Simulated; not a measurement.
Relaxation of [GeH5O4]+ (intended: SMILES [OH][Ge]([OH])([OH])[OH2+]; every atom displaced at random, sigma 0.30 A). Method: B3LYP (VWN5)/def2-TZVP, restricted.

Input:
```yaml
crystal:
  periodic: [false, false, false]
  atoms:
    - { symbol: O, position_ang: [0.0515, -0.5515, 1.9076] }
    - { symbol: Ge, position_ang: [0.4786, -0.0457, 0.1484] }
    - { symbol: O, position_ang: [0.2777, -1.6447, -0.5845] }
    - { symbol: O, position_ang: [1.4342, 1.5793, -0.7847] }
    - { symbol: O, position_ang: [-1.6754, 0.1194, -0.0201] }
    - { symbol: H, position_ang: [0.4248, -1.2778, 2.0349] }
    - { symbol: H, position_ang: [1.425, -1.1093, -1.4816] }
    - { symbol: H, position_ang: [1.3549, 2.0118, 0.1731] }
    - { symbol: H, position_ang: [-2.0047, 1.0812, -0.0088] }
    - { symbol: H, position_ang: [-1.7666, -0.1626, -1.3843] }
basis:
  gaussian: { orbitals: def2-TZVP }
hamiltonian:
  xc: b3lyp5
total_charge: 1
magnetization:
  spin_polarized: false
relax:
  f_tol: 0.004
  max_steps: 150
  escape_saddle: false
```

Output:

```
[...]
integrals: 0.13 GiB planned
1213 factors; their error is unknown
mean field: 1.20 GiB planned
mean field -64780.94929098 eV, -2380.6559763392 hartree, gradient 2.0e-5 eV, S^2 0.000000; 0 other end points of the search recorded, 0 dependent functions left out
the calculation of the forces begins
reference -64780.94951421 eV, -2380.6559845425 hartree; 34, 34 occupied and 168, 168 virtual orbitals, 1213 factors
relax step  13: F+E_penalty+E_count = -64780.94929098 eV  Δ(F+E_penalty+E_count) = -2.783e-4 eV  max|allowed force component| = 2.027e-2 eV/Å  Δτ_max = 0.0231 Å  (32 SCF iters, accepted)
these checks for a lower state are left out or cut short: starts, cluster_reference, orbital_swaps, neighbouring_geometries, increment
integrals: 0.13 GiB planned
1213 factors; their error is unknown
mean field: 1.20 GiB planned
mean field -64780.94872160 eV, -2380.6559554147 hartree, gradient 2.1e-5 eV, S^2 0.000000; 0 other end points of the search recorded, 0 dependent functions left out
the calculation of the forces begins
reference -64780.94894473 eV, -2380.6559636145 hartree; 34, 34 occupied and 168, 168 virtual orbitals, 1213 factors
relax step  14: F+E_penalty+E_count = -64780.94872160 eV  Δ(F+E_penalty+E_count) = +5.694e-4 eV  max|allowed force component| = 2.280e-1 eV/Å  Δτ_max = 0.0958 Å  (31 SCF iters, rejected (line search))
these checks for a lower state are left out or cut short: starts, cluster_reference, orbital_swaps, neighbouring_geometries, increment
integrals: 0.13 GiB planned
1213 factors; their error is unknown
mean field: 1.20 GiB planned
mean field -64780.94928827 eV, -2380.6559762395 hartree, gradient 2.0e-5 eV, S^2 0.000000; 0 other end points of the search recorded, 0 dependent functions left out
the calculation of the forces begins
reference -64780.94951123 eV, -2380.6559844331 hartree; 34, 34 occupied and 168, 168 virtual orbitals, 1213 factors
relax step  15: F+E_penalty+E_count = -64780.94928827 eV  Δ(F+E_penalty+E_count) = +2.711e-6 eV  max|allowed force component| = 4.085e-2 eV/Å  Δτ_max = 0.0343 Å  (32 SCF iters, rejected (line search))
these checks for a lower state are left out or cut short: starts, cluster_reference, orbital_swaps, neighbouring_geometries, increment
integrals: 0.13 GiB planned
1213 factors; their error is unknown
mean field: 1.20 GiB planned
mean field evaluation 128: about -64780.9494 eV, gradient 6.1e-3 eV
mean field -64780.94943809 eV, -2380.6559817452 hartree, gradient 2.0e-5 eV, S^2 0.000000; 0 other end points of the search recorded, 0 dependent functions left out
the calculation of the forces begins
reference -64780.94966126 eV, -2380.6559899465 hartree; 34, 34 occupied and 168, 168 virtual orbitals, 1213 factors
relax step  16: F+E_penalty+E_count = -64780.94943809 eV  Δ(F+E_penalty+E_count) = -1.471e-4 eV  max|allowed force component| = 6.679e-3 eV/Å  Δτ_max = 0.0168 Å  (32 SCF iters, accepted)
these checks for a lower state are left out or cut short: starts, cluster_reference, orbital_swaps, neighbouring_geometries, increment
integrals: 0.13 GiB planned
1213 factors; their error is unknown
mean field: 1.20 GiB planned
mean field -64780.94955495 eV, -2380.6559860396 hartree, gradient 2.1e-5 eV, S^2 0.000000; 0 other end points of the search recorded, 0 dependent functions left out
the calculation of the forces begins
reference -64780.94977804 eV, -2380.6559942380 hartree; 34, 34 occupied and 168, 168 virtual orbitals, 1213 factors
relax step  17: F+E_penalty+E_count = -64780.94955495 eV  Δ(F+E_penalty+E_count) = -1.169e-4 eV  max|allowed force component| = 5.928e-2 eV/Å  Δτ_max = 0.0488 Å  (32 SCF iters, accepted)
these checks for a lower state are left out or cut short: starts, cluster_reference, orbital_swaps, neighbouring_geometries, increment
integrals: 0.13 GiB planned
1213 factors; their error is unknown
mean field: 1.20 GiB planned
mean field -64780.94965951 eV, -2380.6559898822 hartree, gradient 2.0e-5 eV, S^2 0.000000; 0 other end points of the search recorded, 0 dependent functions left out
the calculation of the forces begins
reference -64780.94988263 eV, -2380.6559980818 hartree; 34, 34 occupied and 168, 168 virtual orbitals, 1213 factors
relax step  18: F+E_penalty+E_count = -64780.94965951 eV  Δ(F+E_penalty+E_count) = -1.046e-4 eV  max|allowed force component| = 2.827e-2 eV/Å  Δτ_max = 0.0061 Å  (33 SCF iters, accepted)
these checks for a lower state are left out or cut short: starts, cluster_reference, orbital_swaps, neighbouring_geometries, increment
integrals: 0.13 GiB planned
1213 factors; their error is unknown
mean field: 1.20 GiB planned
mean field -64780.94970853 eV, -2380.6559916838 hartree, gradient 2.0e-5 eV, S^2 0.000000; 0 other end points of the search recorded, 0 dependent functions left out
the calculation of the forces begins
reference -64780.94993173 eV, -2380.6559998861 hartree; 34, 34 occupied and 168, 168 virtual orbitals, 1213 factors
relax step  19: F+E_penalty+E_count = -64780.94970853 eV  Δ(F+E_penalty+E_count) = -4.903e-5 eV  max|allowed force component| = 1.867e-2 eV/Å  Δτ_max = 0.0120 Å  (32 SCF iters, accepted)
these checks for a lower state are left out or cut short: starts, cluster_reference, orbital_swaps, neighbouring_geometries, increment
integrals: 0.13 GiB planned
1213 factors; their error is unknown
mean field: 1.20 GiB planned
mean field -64780.94973246 eV, -2380.6559925631 hartree, gradient 2.0e-5 eV, S^2 0.000000; 0 other end points of the search recorded, 0 dependent functions left out
the calculation of the forces begins
reference -64780.94995565 eV, -2380.6560007653 hartree; 34, 34 occupied and 168, 168 virtual orbitals, 1213 factors
relax step  20: F+E_penalty+E_count = -64780.94973246 eV  Δ(F+E_penalty+E_count) = -2.393e-5 eV  max|allowed force component| = 6.810e-3 eV/Å  Δτ_max = 0.0097 Å  (33 SCF iters, accepted)
these checks for a lower state are left out or cut short: starts, cluster_reference, orbital_swaps, neighbouring_geometries, increment
integrals: 0.13 GiB planned
1213 factors; their error is unknown
mean field: 1.20 GiB planned
mean field evaluation 160: about -64780.7295 eV, gradient 1.1e-3 eV
mean field -64780.94974395 eV, -2380.6559929854 hartree, gradient 2.0e-5 eV, S^2 0.000000; 0 other end points of the search recorded, 0 dependent functions left out
the calculation of the forces begins
reference -64780.94996716 eV, -2380.6560011882 hartree; 34, 34 occupied and 168, 168 virtual orbitals, 1213 factors
relax step  21: F+E_penalty+E_count = -64780.94974395 eV  Δ(F+E_penalty+E_count) = -1.149e-5 eV  max|allowed force component| = 6.110e-3 eV/Å  Δτ_max = 0.0130 Å  (33 SCF iters, accepted)
these checks for a lower state are left out or cut short: starts, cluster_reference, orbital_swaps, neighbouring_geometries, increment
integrals: 0.13 GiB planned
1213 factors; their error is unknown
mean field: 1.20 GiB planned
mean field -64780.94974620 eV, -2380.6559930681 hartree, gradient 2.0e-5 eV, S^2 0.000000; 0 other end points of the search recorded, 0 dependent functions left out
the calculation of the forces begins
reference -64780.94996941 eV, -2380.6560012710 hartree; 34, 34 occupied and 168, 168 virtual orbitals, 1213 factors
relax step  22: F+E_penalty+E_count = -64780.94974620 eV  Δ(F+E_penalty+E_count) = -2.250e-6 eV  max|allowed force component| = 2.057e-3 eV/Å  Δτ_max = 0.0016 Å  (34 SCF iters, accepted)
integrals: 0.13 GiB planned
1213 factors; their error is unknown
mean field: 1.20 GiB planned
mean field evaluation 192: about -64780.9497 eV, gradient 6.5e-3 eV
mean field -64780.94974620 eV, -2380.6559930681 hartree, gradient 2.0e-5 eV, S^2 0.000000; 1 other end points of the search recorded, 0 dependent functions left out
the calculation of the forces begins
reference -64780.94996941 eV, -2380.6560012710 hartree; 34, 34 occupied and 168, 168 virtual orbitals, 1213 factors
Total energy: -64780.94996941 eV, -2380.6560012710 hartree
Atom 0 at     0.368007    -0.284550     1.831015 Å, force    -0.000492     0.000556    -0.000202 eV/Å
Atom 1 at     0.391242    -0.059499     0.121233 Å, force     0.001573    -0.001595    -0.000391 eV/Å
Atom 2 at     0.521986    -1.419242    -0.942815 Å, force     0.000453     0.000575     0.000260 eV/Å
Atom 3 at     1.041967     1.458761    -0.381848 Å, force    -0.000149     0.001434    -0.000343 eV/Å
Atom 4 at    -1.522684     0.189375    -0.302665 Å, force    -0.002057     0.000961    -0.001127 eV/Å
Atom 5 at     0.279807    -1.192191     2.156482 Å, force    -0.000030    -0.000518     0.000025 eV/Å
Atom 6 at     1.271876    -1.427488    -1.554803 Å, force    -0.000642    -0.000157     0.000529 eV/Å
Atom 7 at     1.519329     1.962885     0.293617 Å, force     0.000076    -0.000433     0.000087 eV/Å
Atom 8 at    -1.999851     1.015605    -0.119910 Å, force     0.000777    -0.000890     0.000301 eV/Å
Atom 9 at    -1.871678    -0.243556    -1.100307 Å, force     0.000491     0.000067     0.000862 eV/Å
Dipole moment:    -0.526672     0.086789    -0.217424 e Å
```

Vibrations at the relaxed geometry, end of the output:

```
Atom 1 at     0.391242    -0.059499     0.121233 Å, force     0.001625    -0.001810    -0.000553 eV/Å
Atom 2 at     0.521986    -1.419242    -0.942815 Å, force     0.000410     0.000625     0.000250 eV/Å
Atom 3 at     1.041967     1.458761    -0.381848 Å, force    -0.000265     0.001309    -0.000253 eV/Å
Atom 4 at    -1.522684     0.189375    -0.302665 Å, force    -0.001863     0.001056    -0.001179 eV/Å
Atom 5 at     0.279807    -1.192191     2.156482 Å, force     0.000038    -0.000525     0.000049 eV/Å
Atom 6 at     1.271876    -1.427488    -1.554803 Å, force    -0.000653    -0.000085     0.000543 eV/Å
Atom 7 at     1.519329     1.962885     0.293617 Å, force     0.000126    -0.000361     0.000048 eV/Å
Atom 8 at    -1.999851     1.015605    -0.119910 Å, force     0.000704    -0.000908     0.000291 eV/Å
Atom 9 at    -1.871678    -0.243556    -1.100307 Å, force     0.000441     0.000070     0.000861 eV/Å
Dipole moment:    -0.526676     0.086789    -0.217423 e Å
Vibrations: 74.95 133.50 201.92 213.57 221.60 236.33 270.18 301.62 324.23 366.05 437.02 721.21 723.71 804.34 809.77 901.64 923.39 930.52 1616.02 3681.34 3770.34 3772.99 3775.22 3781.69 cm⁻¹, zero-point energy 1.797347 eV
```

Outcome: the intended bonds are there; minimum. Bonds are judged by distance (1.2 times the sum of covalent radii, 1.32 for bridging hydrogen, 1.5 where pieces are held stiffly; atoms across a flat four-ring of two O, N, S or halogen bridges, and doubly bridged s-block atoms, are not joined).
